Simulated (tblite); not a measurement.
Species: C6H16NOP.
Atom-mapped SMILES: `[CH3:1][CH:2]([CH3:3])[P@:4]([CH3:5])(=[O:6])[N:7]([CH3:8])[CH3:9]` (hydrogens: H10, H11, H12 on C1; H13 on C2; H14, H15, H16 on C3; H17, H18, H19 on C5; H20, H21, H22 on C8; H23, H24, H25 on C9)

Computed with GFN2-xTB (tblite), gas phase: L-BFGS steps from a force-field or distance-geometry start until the largest atomic force falls under 0.01 eV/Å.

Step 164: E = -832.3400 eV
```
atom  x, y, z in Å  |  force x, y, z in eV/Å
C1      1.5284    1.4735   -0.0620   -0.052   0.060  -0.003
C2      1.5272    0.0014    0.3155   -0.021   0.077   0.034
C3      2.0178   -0.8455   -0.8487    0.033   0.007   0.029
P4     -0.1225   -0.6921    0.8599   -0.009   0.013  -0.037
C5     -0.6025    0.3167    2.3191    0.040  -0.048  -0.015
O6     -0.0065   -2.1254    1.1423   -0.034   0.060   0.028
N7     -1.3547   -0.3957   -0.2480   -0.083   0.064  -0.057
C8     -1.8552    0.9253   -0.5528    0.032  -0.019  -0.045
C9     -1.5259   -1.3412   -1.3296    0.012   0.010  -0.006
H10     2.5477    1.7926   -0.2761   -0.007   0.029   0.006
H11     1.1307    2.1089    0.7276    0.051  -0.056   0.006
H12     0.9312    1.6297   -0.9575    0.020   0.037  -0.007
H13     2.1763   -0.1565    1.1871   -0.019  -0.024  -0.055
H14     1.8963   -1.9007   -0.6208   -0.012  -0.054   0.015
H15     1.4471   -0.6109   -1.7446   -0.038  -0.050  -0.046
H16     3.0674   -0.6499   -1.0565    0.055  -0.002   0.000
H17    -0.4472    1.3825    2.1894   -0.020  -0.016   0.018
H18     0.0152   -0.0393    3.1396    0.008  -0.008   0.051
H19    -1.6456    0.1150    2.5484   -0.021  -0.031   0.006
H20    -1.3579    1.3667   -1.4270   -0.032  -0.004   0.028
H21    -2.9253    0.8641   -0.7781    0.044  -0.046   0.029
H22    -1.7242    1.5847    0.3007    0.036  -0.019  -0.029
H23    -1.0659   -0.9847   -2.2595   -0.021  -0.038  -0.013
H24    -2.5915   -1.5078   -1.5157    0.026   0.035   0.027
H25    -1.0710   -2.2872   -1.0433    0.011   0.026   0.035
```

Step 165: E = -832.3422 eV
```
atom  x, y, z in Å  |  force x, y, z in eV/Å
C1      1.5318    1.4789   -0.0519   -0.041   0.065   0.030
C2      1.5291    0.0040    0.3130   -0.067   0.079   0.060
C3      2.0151   -0.8388   -0.8540    0.033  -0.013  -0.005
P4     -0.1230   -0.6905    0.8562    0.021   0.026  -0.016
C5     -0.6048    0.3133    2.3178    0.010  -0.025  -0.026
O6     -0.0040   -2.1227    1.1401   -0.035   0.022   0.022
N7     -1.3558   -0.3950   -0.2507   -0.017   0.003   0.010
C8     -1.8461    0.9253   -0.5629    0.038   0.024  -0.019
C9     -1.5357   -1.3492   -1.3221   -0.003  -0.005   0.002
H10     2.5511    1.7967   -0.2668    0.004   0.037   0.006
H11     1.1399    2.1054    0.7483    0.057  -0.055  -0.016
H12     0.9320    1.6472   -0.9426    0.006   0.032  -0.020
H13     2.1795   -0.1620    1.1816   -0.019  -0.020  -0.036
H14     1.8946   -1.8936   -0.6273   -0.015  -0.084   0.024
H15     1.4416   -0.6055   -1.7475   -0.058  -0.031  -0.065
H16     3.0631   -0.6451   -1.0677    0.079   0.014   0.006
H17    -0.4635    1.3800    2.1847    0.013   0.007   0.026
H18     0.0211   -0.0373    3.1342   -0.003   0.002   0.054
H19    -1.6467    0.1082    2.5520   -0.002  -0.064   0.006
H20    -1.3418    1.3612   -1.4330   -0.012   0.017  -0.037
H21    -2.9127    0.8648   -0.7935   -0.035  -0.023   0.011
H22    -1.7171    1.5897    0.2872    0.030  -0.032  -0.015
H23    -1.0729   -1.0075   -2.2540   -0.030   0.002  -0.075
H24    -2.6040   -1.5098   -1.5010    0.056   0.023   0.009
H25    -1.0816   -2.2935   -1.0309   -0.010  -0.001   0.064
```

Step 166: E = -832.3440 eV
```
atom  x, y, z in Å  |  force x, y, z in eV/Å
C1      1.5372    1.4898   -0.0338   -0.017   0.018   0.020
C2      1.5270    0.0093    0.3120   -0.039   0.057   0.021
C3      2.0050   -0.8237   -0.8668    0.008  -0.012  -0.033
P4     -0.1244   -0.6906    0.8546    0.042   0.027   0.002
C5     -0.6087    0.3070    2.3185   -0.016   0.023  -0.025
O6      0.0007   -2.1216    1.1410   -0.035   0.013   0.011
N7     -1.3624   -0.4012   -0.2492    0.010   0.102  -0.005
C8     -1.8243    0.9278   -0.5831    0.006  -0.045  -0.041
C9     -1.5510   -1.3697   -1.3071    0.023   0.039   0.017
H10     2.5567    1.8056   -0.2524    0.003   0.016   0.009
H11     1.1595    2.1049    0.7808    0.026  -0.033  -0.015
H12     0.9327    1.6739   -0.9184    0.006   0.041   0.005
H13     2.1814   -0.1734    1.1744   -0.031  -0.006  -0.035
H14     1.8862   -1.8812   -0.6485   -0.015  -0.065   0.027
H15     1.4237   -0.5849   -1.7555   -0.037  -0.026  -0.032
H16     3.0518   -0.6297   -1.0889    0.057   0.020   0.018
H17    -0.4879    1.3764    2.1827    0.033  -0.002   0.030
H18     0.0264   -0.0326    3.1327   -0.011   0.008   0.042
H19    -1.6474    0.0900    2.5571    0.006  -0.083   0.011
H20    -1.2989    1.3506   -1.4493   -0.049  -0.032  -0.003
H21    -2.8906    0.8819   -0.8276    0.035  -0.016   0.014
H22    -1.6970    1.5982    0.2628    0.031  -0.051  -0.012
H23    -1.0847   -1.0485   -2.2435   -0.037   0.026  -0.099
H24    -2.6200   -1.5217   -1.4789    0.023   0.003  -0.016
H25    -1.1019   -2.3121   -1.0044   -0.021  -0.020   0.089
```

Step 167: E = -832.3461 eV
```
atom  x, y, z in Å  |  force x, y, z in eV/Å
C1      1.5397    1.4920   -0.0313    0.029   0.020  -0.013
C2      1.5257    0.0114    0.3093   -0.014   0.020  -0.020
C3      2.0067   -0.8208   -0.8695    0.005  -0.040  -0.024
P4     -0.1257   -0.6893    0.8522    0.047   0.043   0.011
C5     -0.6108    0.3033    2.3183   -0.027   0.025   0.010
O6     -0.0007   -2.1202    1.1389   -0.033   0.007  -0.001
N7     -1.3657   -0.3973   -0.2496    0.078   0.000   0.021
C8     -1.8209    0.9294   -0.5888   -0.005   0.010  -0.024
C9     -1.5556   -1.3713   -1.3018    0.038  -0.006   0.023
H10     2.5595    1.8101   -0.2495   -0.013  -0.014   0.010
H11     1.1676    2.1009    0.7877   -0.018   0.016   0.019
H12     0.9356    1.6814   -0.9149   -0.005   0.046   0.011
H13     2.1799   -0.1768    1.1686   -0.011  -0.001   0.018
H14     1.8890   -1.8785   -0.6493    0.000  -0.051   0.023
H15     1.4247   -0.5867   -1.7576   -0.053  -0.010  -0.060
H16     3.0537   -0.6246   -1.0932    0.029   0.016   0.035
H17    -0.5017    1.3738    2.1841    0.034   0.007   0.023
H18     0.0299   -0.0298    3.1320   -0.026   0.008   0.018
H19    -1.6473    0.0756    2.5599    0.030  -0.078   0.006
H20    -1.2921    1.3481   -1.4537   -0.032  -0.013  -0.029
H21    -2.8852    0.8848   -0.8363   -0.011  -0.007   0.002
H22    -1.6952    1.6009    0.2565    0.032  -0.039  -0.013
H23    -1.0901   -1.0581   -2.2420   -0.037   0.024  -0.075
H24    -2.6252   -1.5209   -1.4707    0.019  -0.014  -0.024
H25    -1.1065   -2.3132   -0.9900   -0.056   0.031   0.053
```

Task: Estimate the geometry and energy of step 168. (The exact step hangs on the optimiser's Hessian estimate; all steps are aligned on step 167, rigid shifts and turns removed.)

Result: E = -832.3480 eV, largest force 0.132 eV/Å
```
atom  x, y, z in Å  |  force x, y, z in eV/Å
C1      1.5433    1.4979   -0.0248    0.039  -0.002  -0.040
C2      1.5237    0.0145    0.3075    0.033  -0.002  -0.064
C3      2.0056   -0.8165   -0.8745   -0.026  -0.022  -0.010
P4     -0.1268   -0.6881    0.8508    0.016   0.068  -0.008
C5     -0.6127    0.3007    2.3189   -0.011   0.017   0.023
O6     -0.0035   -2.1187    1.1381   -0.014  -0.012  -0.002
N7     -1.3681   -0.3964   -0.2511    0.113  -0.060   0.031
C8     -1.8147    0.9298   -0.5981   -0.002   0.014   0.003
C9     -1.5617   -1.3784   -1.2962    0.010   0.034   0.024
H10     2.5642    1.8166   -0.2405   -0.026  -0.044  -0.002
H11     1.1780    2.1021    0.8000   -0.051   0.026   0.029
H12     0.9382    1.6954   -0.9072    0.016   0.044   0.047
H13     2.1782   -0.1813    1.1646   -0.006   0.009   0.032
H14     1.8887   -1.8750   -0.6532    0.008  -0.025   0.016
H15     1.4197   -0.5840   -1.7615   -0.030  -0.011  -0.039
H16     3.0529   -0.6187   -1.1002   -0.012   0.012   0.044
H17    -0.5103    1.3718    2.1862    0.018   0.018   0.018
H18     0.0337   -0.0278    3.1303   -0.025   0.004   0.011
H19    -1.6458    0.0625    2.5650    0.031  -0.063  -0.001
H20    -1.2817    1.3414   -1.4621   -0.010   0.006  -0.063
H21    -2.8773    0.8897   -0.8483   -0.049  -0.004  -0.003
H22    -1.6870    1.6028    0.2455    0.029  -0.025  -0.009
H23    -1.1000   -1.0731   -2.2407   -0.013   0.021  -0.067
H24    -2.6320   -1.5252   -1.4637    0.013  -0.022  -0.010
H25    -1.1153   -2.3180   -0.9757   -0.050   0.019   0.041
```

The energy changes by -0.0019 eV. The first-order estimate −F·Δx gives -0.0026 eV and the mean of the old and new forces, exact on a quadratic surface, -0.0018 eV. The step makes an angle of 79° with the force vector and moves no atom by more than 0.018 Å.
